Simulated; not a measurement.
Program: an electronic-structure code.

Input:

```yaml
crystal:
  periodic: [false, false, false]
  atoms:
    - { symbol: B, position_ang: [-0.032344, -1.123542, -0.967839] }
    - { symbol: C, position_ang: [-0.54271, -0.712253, 0.52581] }
    - { symbol: B, position_ang: [0.620639, -0.646486, 1.484827] }
    - { symbol: F, position_ang: [-1.804291, -1.168325, 0.91943] }
    - { symbol: O, position_ang: [-0.760729, 0.313743, -0.576247] }
    - { symbol: C, position_ang: [-0.10322, 1.630963, -0.540461] }
    - { symbol: H, position_ang: [-0.764302, -1.812569, -1.598222] }
    - { symbol: H, position_ang: [1.112148, -0.969291, -1.259667] }
    - { symbol: H, position_ang: [0.669813, -1.460206, 2.35078] }
    - { symbol: H, position_ang: [1.526063, 0.104229, 1.306294] }
    - { symbol: H, position_ang: [-0.484435, 2.172682, 0.326004] }
    - { symbol: H, position_ang: [-0.397043, 2.118682, -1.469067] }
    - { symbol: H, position_ang: [0.980611, 1.517476, -0.486743] }
basis:
  gaussian: { orbitals: "6-31G" }
hamiltonian:
  xc: b3lyp
  dispersion: d4
neb:
  order_check: false
  images: 4
  f_tol: 0.05
  max_iterations: 8
  climbing: false
  final_atoms:
    - { symbol: B, position_ang: [0.41968986, -1.21667112, -0.48611329] }
    - { symbol: C, position_ang: [-0.05873025, -0.14011203, 0.5209789] }
    - { symbol: B, position_ang: [-0.10691232, -0.6487152, 1.99836213] }
    - { symbol: F, position_ang: [-1.30561359, -1.0329778, 2.53912749] }
    - { symbol: O, position_ang: [-0.38576984, 1.11860034, 0.28512026] }
    - { symbol: C, position_ang: [-0.32287741, 1.65769518, -1.09813036] }
    - { symbol: H, position_ang: [-0.21484178, -1.20707827, -1.52571147] }
    - { symbol: H, position_ang: [1.57386013, -0.83415075, -0.72502256] }
    - { symbol: H, position_ang: [0.49292555, -2.30121604, 0.05475754] }
    - { symbol: H, position_ang: [0.87966018, -0.79445217, 2.64638935] }
    - { symbol: H, position_ang: [0.51327473, 1.19988121, -1.63419017] }
    - { symbol: H, position_ang: [-0.19170695, 2.73458581, -0.96809034] }
    - { symbol: H, position_ang: [-1.27275831, 1.42971383, -1.5925785] }
  initial_path:
    images:
      - { positions_ang: [[-0.032344, -1.123542, -0.967839], [-0.54271, -0.712253, 0.52581], [0.620639, -0.646486, 1.484827], [-1.804291, -1.168325, 0.91943], [-0.760729, 0.313743, -0.576247], [-0.10322, 1.630963, -0.540461], [-0.764302, -1.812569, -1.598222], [1.112148, -0.969291, -1.259667], [0.669813, -1.460206, 2.35078], [1.526063, 0.104229, 1.306294], [-0.484435, 2.172682, 0.326004], [-0.397043, 2.118682, -1.469067], [0.980611, 1.517476, -0.486743]] }
      - { positions_ang: [[-0.01915525, -1.25790087, -0.92452272], [-0.32864261, -0.56454187, 0.44003595], [0.71521718, -0.76401689, 1.48109956], [-1.5755707, -0.76359419, 0.85912444], [-0.22570063, 0.52797057, -0.43060379], [-0.23748791, 1.69495882, -0.56729373], [-0.87474245, -1.83908162, -1.44185744], [1.06671744, -1.26316882, -1.3225251], [0.62281599, -1.65186098, 2.24338398], [1.66413033, -0.09955737, 1.52994105], [-0.672259, 1.87679902, -0.41813123], [-0.22033157, 2.37635687, -1.19879985], [0.10520918, 1.69274033, -0.2349521]] }
      - { positions_ang: [[-0.00596649, -1.39225975, -0.88120644], [-0.11457521, -0.41683075, 0.3542619], [0.80979536, -0.88154778, 1.47737212], [-1.3468504, -0.35886338, 0.79881887], [0.30932774, 0.74219814, -0.28496058], [-0.37175583, 1.75895464, -0.59412646], [-0.9851829, -1.86559423, -1.28549288], [1.02128688, -1.55704665, -1.38538321], [0.57581898, -1.84351595, 2.13598795], [1.80219766, -0.30334375, 1.7535881], [-0.860083, 1.58091604, -1.16226646], [-0.04362014, 2.63403175, -0.92853271], [-0.77019264, 1.86800467, 0.0168388]] }
      - { positions_ang: [[0.08444028, -1.41088557, -0.7848613], [-0.01777926, -0.30240255, 0.35329568], [0.66428509, -0.88199362, 1.58007914], [-1.24711492, -0.33179394, 1.12275837], [0.38431957, 0.90316961, -0.11268713], [-0.41568731, 1.76430107, -0.70566033], [-0.87529085, -1.74449609, -1.27099077], [1.1136293, -1.5300186, -1.27845432], [0.54044149, -2.01171796, 1.67678346], [1.6729171, -0.48307998, 2.02160717], [-0.66054105, 1.38635589, -1.55430529], [-0.00255293, 2.75721251, -0.82833737], [-1.2208665, 1.85045223, -0.2043283]] }
      - { positions_ang: [[0.25206507, -1.31377835, -0.6354873], [-0.03825476, -0.22125729, 0.43713729], [0.27868639, -0.76535441, 1.78922064], [-1.27636425, -0.68238587, 1.83094293], [-0.00072514, 1.01088497, 0.08621657], [-0.36928236, 1.71099813, -0.90189535], [-0.54506631, -1.47578718, -1.39835112], [1.34374472, -1.18208467, -1.00173844], [0.51668352, -2.156467, 0.8657705], [1.27628864, -0.63876608, 2.33399826], [-0.07363316, 1.29311855, -1.59424773], [-0.09712994, 2.74589916, -0.89821386], [-1.2468124, 1.64008303, -0.8984534]] }
      - { positions_ang: [[0.41968986, -1.21667112, -0.48611329], [-0.05873025, -0.14011203, 0.5209789], [-0.10691232, -0.6487152, 1.99836213], [-1.30561359, -1.0329778, 2.53912749], [-0.38576984, 1.11860034, 0.28512026], [-0.32287741, 1.65769518, -1.09813036], [-0.21484178, -1.20707827, -1.52571147], [1.57386013, -0.83415075, -0.72502256], [0.49292555, -2.30121604, 0.05475754], [0.87966018, -0.79445217, 2.64638935], [0.51327473, 1.19988121, -1.63419017], [-0.19170695, 2.73458581, -0.96809034], [-1.27275831, 1.42971383, -1.5925785]] }
  spring: -5.0
```

Run as:

```bash
$ dft run input.yaml --threads 1 --pin off --max-ram 2048MiB --backend cpu --events-out ev --progress --plain --runs-dir out
```

Question: Does this input run?

Answer: The program refused the input.

```
Error: invalid value for `neb.spring`: must be finite and > 0; got -5 eV/Å²
```

The B3LYP-D4/6-31G path search behind this (13 atoms in its input) lasted 0.02 s of wall time on one thread of AMD EPYC 9R45 (Zen 5). The host was shared, so the time is rough. The program was a development build.
